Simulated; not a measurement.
Consider the substitution at a C–O bond: `C#COC=C` + `F[Si](F)(F)[SeH]` → `C=C[Se][Si](F)(F)F` + `C#CO`.

Program: an electronic-structure code. Geometries: PBE0-D4/def2-TZVP. ΔE: electronic, gas phase. CCSD(T)/CBS is the MP2 limit (def2-TZVPP, def2-QZVPP) plus CCSD(T) − MP2 in def2-TZVPP, frozen cores. This one scheme is used for every species. For Se outer-core shells are correlated without core-valence functions, which leaves a few kJ/mol of doubt a bond. Scalar relativity is left out up to krypton. One conformer a species, not always the lowest.

`C#COC=C`:

```xyz
9

C    -0.854   -1.891   -0.889
C    -0.701   -0.704   -0.916
O    -0.566    0.582   -0.992
C     0.169    1.223   -0.011
C     0.756    0.638    1.014
H    -0.996   -2.945   -0.875
H     0.184    2.284   -0.220
H     1.305    1.245    1.720
H     0.704   -0.432    1.170
```

`F[Si](F)(F)[SeH]`:

Z-matrix (Å, degrees):
```
Si
F 1 1.573
F 1 1.574 2 108.4
F 1 1.574 2 108.4 3 -114.7
Se 1 2.231 2 107.6 3 122.6
H 5 1.470 1 90.6 2 -179.7
```

`C=C[Se][Si](F)(F)F`:

```xyz
10

C    -1.456   -0.415   -1.059
C    -0.603    0.594   -1.066
Se    1.310    0.358   -1.024
Si    1.319   -0.043    1.166
F     2.810   -0.213    1.646
F     0.537   -1.356    1.556
F     0.661    1.118    2.003
H    -2.524   -0.225   -1.098
H    -1.131   -1.447   -1.007
H    -0.922    1.628   -1.118
```

`C#CO`:

```xyz
5

C    -0.805    0.049    0.767
C    -0.006    0.125   -0.123
O     0.824    0.269   -1.114
H    -1.510   -0.023    1.558
H     1.498   -0.420   -1.088
```

| species | CCSD(T)/CBS(def2) energy (Eh) |
| --- | --- |
| `C#COC=C` | -229.66008 |
| `F[Si](F)(F)[SeH]` | -2990.00244 |
| `C=C[Se][Si](F)(F)F` | -3067.28576 |
| `C#CO` | -152.38380 |

Q: Work out ΔE.

A: ΔE = (-3067.28576) + (-152.38380) − (-229.66008) − (-2990.00244) = -0.00704 Eh = -18.5 kJ/mol.

Largest T1 diagnostic among the species: 0.013.

The D4 term adds −6.7 kJ/mol with B3LYP and −3.8 kJ/mol with PBE0; it sums over pairs of atoms, weighted by their polarisabilities, and B3LYP, whose exchange is more repulsive, gets the larger term. In def2-TZVPP, CCSD(T) changes the Hartree–Fock value by −10.8 kJ/mol (the triples alone add −1.1 kJ/mol) and MP2 changes it by −15.6 kJ/mol.

B3LYP here is the variant with VWN-RPA as its local correlation; programs differ in this.

Wall times of runs on species here (5 to 10 atoms): PBE0-D4/def2-TZVPP single point (4 runs), 0.45 to 3.3 s each on 2 to 4 threads, plus one NVIDIA H100 GPU for one of the runs; PBE0-D4/def2-TZVP relaxation (4 runs), 3.5 to 69 s each on 2 to 4 threads, plus one NVIDIA H100 GPU for one of the runs; CCSD(T)/def2-QZVPP single point, 33 s on 4 threads; CCSD(T)/def2-TZVPP single point (4 runs), 2.7 to 90 s each on 2 to 4 threads, plus one NVIDIA H100 GPU for one of the runs. They ran on AMD EPYC 7R13 or Arm Neoverse V2 (where recorded). Some hosts and some GPUs were shared, and the program was a development build.
